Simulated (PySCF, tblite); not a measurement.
Isomers of C7H13N3, one GFN2-xTB conformer each. Single-point energies are computed at PBE0/pcSseg-1 (PySCF, gas phase, no added dispersion term), electronic only.

| SMILES | GFN2-xTB relative energy (kcal/mol) |
| --- | --- |
| Cc1cnnn1C(C)(C)C | 8.0 |
| CCC(C)(C)n1ccnn1 | 11.2 |
| CCC(C)(C)n1cnnc1 | 0.0 |
| CC[C@H](C)n1nncc1C | 7.9 |
| CCc1nnn(CC)c1C | 6.4 |

Conformers: `[CH3:1][CH2:2][C:3]([CH3:4])([CH3:5])[n:6]1[cH:7][cH:8][n:9][n:10]1` with C1–C2–C3–C4 176°, C2–C3–N6–C7 59°; `[CH3:1][CH2:2][C:3]([CH3:4])([CH3:5])[n:6]1[cH:7][n:8][n:9][cH:10]1` with C1–C2–C3–C4 -62°, C2–C3–N6–C7 -123°; `[CH3:1][CH2:2][C@H:3]([CH3:4])[n:5]1[n:6][n:7][cH:8][c:9]1[CH3:10]` with C1–C2–C3–C4 -175°, C2–C3–N5–N6 59°; `[CH3:1][CH2:2][c:3]1[n:4][n:5][n:6]([CH2:7][CH3:8])[c:9]1[CH3:10]` with C1–C2–C3–N4 99°, N5–N6–C7–C8 -100°.

**Question.** What does PBE0/pcSseg-1 give for the same structures?

**Answer.** 
| SMILES | PBE0/pcSseg-1 E (Eh) | PBE0/pcSseg-1 (kcal/mol) | GFN2-xTB (kcal/mol) | point group |
| --- | --- | --- | --- | --- |
| CCC(C)(C)n1cnnc1 | -438.24096 | 0.0 | 0.0 | C1 |
| CCc1nnn(CC)c1C | -438.23746 | 2.2 | 6.4 | C1 |
| CC[C@H](C)n1nncc1C | -438.23463 | 4.0 | 7.9 | C1 |
| Cc1cnnn1C(C)(C)C | -438.23045 | 6.6 | 8.0 | C1 |
| CCC(C)(C)n1ccnn1 | -438.22759 | 8.4 | 11.2 | C1 |

Both levels put the same isomer lowest; measured from each level's own lowest isomer, the values differ by up to 4.2 kcal/mol (CCc1nnn(CC)c1C: 6.4 against 2.2). Neighbours under 2.5 kcal/mol apart (CCC(C)(C)n1cnnc1 and CCc1nnn(CC)c1C; CCc1nnn(CC)c1C and CC[C@H](C)n1nncc1C; Cc1cnnn1C(C)(C)C and CCC(C)(C)n1ccnn1) can change places with a better method, another conformer or zero-point energy.

**Question.** Which frontier levels, dipoles and rotational constants go with these structures?

**Answer.** 
```
            SMILES  HOMO (eV, PBE0/pcSseg-1)  LUMO (eV)  dipole (D)       A, B, C (MHz)
  CCC(C)(C)n1cnnc1                     -7.02       0.48        6.62   2074, 1068, 994.6
    CCc1nnn(CC)c1C                     -6.79       0.30        4.86  2416, 907.3, 769.0
CC[C@H](C)n1nncc1C                     -7.12       0.22        4.88    1798, 1080, 1018
  Cc1cnnn1C(C)(C)C                     -7.08       0.31        4.95   2020, 1263, 943.4
  CCC(C)(C)n1ccnn1                     -7.40       0.18        4.61    2069, 1102, 1027
```

**Question.** What happens when harmonic zero-point energies from GFN2-xTB frequencies are added?

**Answer.** 
```csv
SMILES,ZPE (kcal/mol),electronic (kcal/mol),with ZPE (kcal/mol)
CCC(C)(C)n1cnnc1,123.7,0.0,0.0
CCc1nnn(CC)c1C,123.1,2.2,1.6
CC[C@H](C)n1nncc1C,123.3,4.0,3.6
Cc1cnnn1C(C)(C)C,123.1,6.6,6.0
CCC(C)(C)n1ccnn1,123.4,8.4,8.1
```

The zero-point energies span 0.6 kcal/mol. The order is unchanged.

**Question.** As an exercise, what shares would exp(−E/RT) give at 2000 K from these electronic energies alone (no entropy, no degeneracies)?

**Answer.** RT = 3.974 kcal/mol: CCC(C)(C)n1cnnc1 44.3 %, CCc1nnn(CC)c1C 25.5 %, CC[C@H](C)n1nncc1C 16.3 %, Cc1cnnn1C(C)(C)C 8.4 %, CCC(C)(C)n1ccnn1 5.4 %.

Wall time of the runs with 23 atoms in the input, where recorded: PBE0/pcSseg-1 NMR shielding in PySCF (5 runs), 60 s to 2.5 min each. They ran on one thread of Arm Neoverse V1 or Intel Xeon Platinum 8488C (where recorded). Some hosts were shared with other jobs, which can slow a run.
